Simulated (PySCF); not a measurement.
C2H6Cd, charge +1, doublet, geometry from GFN2-xTB (such geometries of metal compounds can be far from the true shape) (a state made from the parent by changing its charge; the spin is typed, not shown lowest) (core potentials on Cd).

The PySCF input:
```python
from pyscf import gto, scf, dft

mol = gto.M(
    atom='''
Cd   -0.000373    0.003440    0.000232
C     1.731822    0.272763   -1.393984
H     2.382563   -0.580095   -1.208486
H     2.178864    1.225476   -1.115331
H     1.297607    0.275399   -2.392319
C    -1.729961   -0.289934    1.392828
H    -2.186480   -1.229659    1.086646
H    -2.373819    0.573870    1.236471
H    -1.292009   -0.327068    2.388840
''',
    basis='def2-svpd',
    ecp={'Cd': 'def2-svpd'},
    charge=1,
    spin=1,
    verbose=4,
)

mf = dft.UKS(mol)
mf.xc = 'wb97x'
mf.kernel()
```

Question: What does this run give for the total energy, HOMO energy, Mulliken (on the basis functions themselves) charges in atom order, <S^2>?

Answer: 
The total energy is -247.155300 Ha. The HOMO energy is -15.25 eV. The Mulliken (on the basis functions themselves) charges in atom order is Cd1 0.69, C2 0.07, H3 0.03, H4 0.03, H5 0.03, C6 0.07, H7 0.03, H8 0.03, H9 0.03 and the <S^2> is 0.810.

These values belong to the state on which the SCF converged, which isn't shown to be the lowest.
